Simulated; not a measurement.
Two structures, one formula

The two ends of one reaction step of C2H7BClN, closed shell (PBE0-D4/def2-TZVP).

A:

```xyz
12
angstrom
B -0.4324 0.9332 0.1693
N 0.7596 -0.0825 -0.0471
C 0.5335 -1.4315 0.5165
C -1.1976 1.3229 -0.9559
H 0.8935 -0.1384 -1.0539
Cl -0.5329 1.3697 1.9116
H 1.6119 0.3096 0.3501
H 0.3532 -1.3258 1.5843
H 1.3961 -2.0754 0.3408
H -0.3546 -1.8469 0.0445
H -2.0382 2.0046 -0.8983
H -0.9922 0.9606 -1.9620
```

B:

B1  (0.041, 0.947, 0.264)
N2  (0.625, -0.186, 0.816)
C3  (0.522, -1.555, 0.373)
C4  (-0.886, 0.999, -0.995)
H5  (-0.452, 1.662, -1.749)
Cl6  (0.401, 2.492, 1.099)
H7  (1.201, -0.057, 1.634)
H8  (0.080, -2.192, 1.145)
H9  (1.502, -1.965, 0.112)
H10  (-0.111, -1.613, -0.511)
H11  (-1.852, 1.437, -0.728)
H12  (-1.072, 0.031, -1.462)
(Å)

Computed with an electronic-structure code (basis: def2-TZVPP); correlated methods freeze the cores. B3LYP uses VWN-RPA correlation.

Question: Which structure is lower at CCSD(T), and by how much? (An estimate is asked for; the value comes from the calculation.)

Answer: Computed: B, by 191.4 kJ/mol (electronic energy, against the other). By their contacts, A is C₂H₇BClN ([CH2][B]([Cl])[NH2][CH3]) and B is C₂H₇BClN ([CH3][NH][B]([CH3])[Cl]).

All methods give the same order:

```csv
method,E(B) − E(A) (kJ/mol)
SPW92,-187.6
PBE-D4,-190.1
BLYP-D4,-190.7
r2SCAN-D4,-196.7
B97M-V,-200.9
PBE0-D4,-197.0
B3LYP-D4,-196.9
r2SCAN0-D4,-200.7
BHLYP-D4,-205.1
CAM-B3LYP-D4,-201.7
wB97X-V,-202.8
wB97M-V,-196.5
B2PLYP,-197.5
PBE-QIDH,-199.8
RPA on PBE,-189.8
HF,-217.7
MP2,-192.5
CCSD,-196.3
CCSD(T),-191.4
```

T1 diagnostic: at most 0.011.

Labels in which every atom is bracketed show which atoms are joined, not bond orders.

For scale, one of the runs: CCSD(T)/def2-TZVPP, 264 basis functions, launched by `dft run in.yaml --threads 8 --pin off --events-out ev --progress --plain --max-ram 19148MiB`. Hardware: 8 CPU threads of an Intel Xeon 6975P-C, shared host. Wall time 25 s; peak host memory 7.1 GiB.
